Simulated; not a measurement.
`C#CO[CH2][AlH][CH3]` + `C[SiH2]O` → `[CH3][AlH][O][SiH2]C` + `C#COC`  (ligand exchange at the Al–C bond)

Gas-phase electronic energies from the program, PBE0-D4/def2-TZVP geometries. CBS: MP2 limit from def2 TZ/QZ plus the TZ coupled-cluster correction, frozen cores. This one scheme is used for every species. Functionals use def2-TZVPP. B3LYP here is the variant with VWN-RPA as its local correlation; programs differ in this. One conformer a species, not always the lowest.

**Question.** Is it downhill or uphill in electronic energy at CCSD(T)/CBS, and by how much? (An estimate is asked.)

**Answer.** The program gave: Downhill: ΔE = -1.57 eV.

**Question.** What do these levels give: B3LYP-D4, ωB97M-V, PBE0, B3LYP, HF/def2-TZVPP, SCS-MP2/def2-TZVPP, CCSD/def2-TZVPP, HF/def2-QZVPP, MP2/def2-QZVPP, SCS-MP2/def2-QZVPP, MP2/CBS(def2), CCSD/CBS(def2)? (Best estimate.)

**Answer.** Computed: B3LYP-D4 -1.67, ωB97M-V -1.52, PBE0 -1.48, B3LYP -1.73, HF/def2-TZVPP -1.99, SCS-MP2/def2-TZVPP -1.67, CCSD/def2-TZVPP -1.66, HF/def2-QZVPP -2.00, MP2/def2-QZVPP -1.60, SCS-MP2/def2-QZVPP -1.67, MP2/CBS(def2) -1.59, CCSD/CBS(def2) -1.66 eV.

Largest T1 diagnostic among the species: 0.013.

In def2-TZVPP, CCSD(T) changes the Hartree–Fock value by +0.41 eV (the triples alone add +0.09 eV) and MP2 changes it by +0.39 eV. The D4 term adds +0.06 eV with B3LYP and +0.03 eV with PBE0; it sums over pairs of atoms, weighted by their polarisabilities, and B3LYP, whose exchange is more repulsive, gets the larger term. From PBE to PBE0 (25 % exact exchange), in def2-TZVPP and without D4, ΔE moves by −0.06 eV.

Wall-clock times of runs on species here (8 to 14 atoms): PBE0-D4/def2-TZVPP single point (4 runs), 1.4 to 4.7 s each on 2 to 4 threads; B97M-V/def2-TZVPP single point (2 runs), 8.5 to 19 s each on 2 threads; PBE0-D4/def2-TZVP relaxation (4 runs), 8.5 to 60 s each on 2 to 4 threads; CCSD(T)/def2-TZVPP single point (4 runs), 56 s to 17 min each on 2 to 4 threads. They ran on AMD EPYC 9R45 or Arm Neoverse V1 (where recorded). Some hosts were shared, so the times are rough. The program was a development build.
